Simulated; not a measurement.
K3+, 16 electrons, occupied as [Ne] 3s2 3p4. All-electron calculation, non-relativistic Kohn-Sham, TPSS, spin-unpolarised, spherical densities, point nucleus; meta-GGA in the generalised Kohn-Sham scheme. Program: a radial shooting solver on a logarithmic mesh with Libxc functionals.

Normalised radial functions P(r) = r R(r), r in bohr:

| r | 2p |
|---|---|
| 0.002982 | 0.0019 |
| 0.00424 | 0.0037 |
| 0.006029 | 0.0074 |
| 0.008573 | 0.0146 |
| 0.01219 | 0.0284 |
| 0.01733 | 0.0548 |
| 0.02465 | 0.1036 |
| 0.03505 | 0.1904 |
| 0.04983 | 0.3369 |
| 0.07085 | 0.5651 |
| 0.1007 | 0.8817 |
| 0.1433 | 1.2484 |
| 0.2037 | 1.5532 |
| 0.2896 | 1.6231 |
| 0.4118 | 1.3496 |
| 0.5856 | 0.8277 |
| 0.8327 | 0.3388 |
| 1.184 | 0.0814 |
| 1.697 | 0.0088 |
| 2.413 | 0.0003 |
| 3.431 | 0.0000 |

2p: eigenvalue -323.37 eV, 0 radial nodes, <r> = 0.351 bohr, 90 % of the charge inside 0.579 bohr.

Run time: the calculation behind this took 0.05 s of wall time on one thread of Arm Neoverse V2. The host was shared, so the time is rough.
